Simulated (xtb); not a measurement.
xtb input (GFN-FF):

```bash
xtb mol.xyz --gfnff --opt tight --chrg 0 --uhf 2
```
mol.xyz:
```
2

Cu    -0.00000000    -0.00000000    -0.05332008
H      0.00000000     0.00000000     1.54628228
```

End of the output:

```
         :::::::::::::::::::::::::::::::::::::::::::::::::::::
         ::                     SUMMARY                     ::
         :::::::::::::::::::::::::::::::::::::::::::::::::::::
         :: total energy              -0.055266651833 Eh    ::
         :: gradient norm              0.000073052892 Eh/a0 ::
         ::.................................................::
         :: bond energy               -0.055181455488 Eh    ::
         :: angle energy               0.000000000000 Eh    ::
         :: torsion energy             0.000000000000 Eh    ::
         :: repulsion energy           0.000994160136 Eh    ::
         :: electrostat energy        -0.000884871994 Eh    ::
         :: dispersion energy         -0.000194484488 Eh    ::
         :: HB energy                  0.000000000000 Eh    ::
         :: XB energy                  0.000000000000 Eh    ::
         :: bonded atm energy          0.000000000000 Eh    ::
         :: external energy            0.000000000000 Eh    ::
         :: add. restraining           0.000000000000 Eh    ::
         :: total charge               0.000000000000 e     ::
         :::::::::::::::::::::::::::::::::::::::::::::::::::::

           -------------------------------------------------
          |                Property Printout                |
           -------------------------------------------------

molecular dipole:
                 x           y           z       tot (Debye)
 q only:        0.000       0.000      -0.115       0.293
           -------------------------------------------------
          |                Geometry Summary                 |
           -------------------------------------------------

      molecular mass/u    :       64.5539807
   center of mass at/Å    :        0.0000000       0.0000000      -0.0016836
  moments of inertia/u·Å² :        0.0000000E+00   0.2367073E+01   0.2367073E+01
rotational constants/cm⁻¹ :             Infinity   0.7121720E+01   0.7121720E+01

optimized geometry written to: xtbopt.xyz

           -------------------------------------------------
          | TOTAL ENERGY               -0.055266651833 Eh   |
          | GRADIENT NORM               0.000073052892 Eh/α |
           -------------------------------------------------
########################################################################
[WARNING] Runtime exception occurred
-1- gfnff_setup: Could not read topology file.
########################################################################

------------------------------------------------------------------------
------------------------------------------------------------------------
 total:
 SCF:
 ANC optimizer:
```
